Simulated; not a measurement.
AgI, charge +2, triplet, at a GFN2-xTB geometry of the parent state (such geometries of metal compounds can be far from the true shape) (the multiplicity is a formal guess) (core potentials on Ag, I); R2SCAN/def2-SVP run with an electronic-structure code.

The input:
Input:
```yaml
crystal:
  periodic: [false, false, false]
  atoms:
    - {symbol: Ag, position_ang: [-0.00000000, -0.00000000, -1.41075553]}
    - {symbol: I, position_ang: [0.00000000, 0.00000000, 1.25104736]}
basis:
  gaussian:
    orbitals: def2-SVP
hamiltonian:
  xc: r2scan
total_charge: 2
magnetization: {spin_polarized: true, initial_magnetization: 2}
```

The log (banner, timings and long lists left out):

```
Functional definition: r2SCAN
598 factors; their error is unknown
mean field evaluation 1: about -12062.7612 eV, gradient 5.4e1 eV
mean field evaluation 2: about -11586.8563 eV, gradient 3.1e2 eV
mean field evaluation 4: about -12079.2970 eV, gradient 1.3e1 eV
mean field evaluation 8: about -12080.5083 eV, gradient 7.0e-2 eV
mean field evaluation 16: about -12080.5024 eV, gradient 4.6e-6 eV
mean field evaluation 32: about -12074.8420 eV, gradient 1.4e0 eV
mean field evaluation 64: about -12079.9387 eV, gradient 1.4e-3 eV
mean field evaluation 96: about -12080.4824 eV, gradient 1.2e0 eV
mean field -12080.50239696 eV, -443.9502746298 hartree, gradient 4.5e-6 eV, S^2 2.006535; 9 other end points of the search recorded, 0 dependent functions left out
reference -12080.50242033 eV, -443.9502754886 hartree; 22, 20 occupied and 35, 37 virtual orbitals, 598 factors
Total energy: -12080.50242033 eV, -443.9502754886 hartree
```
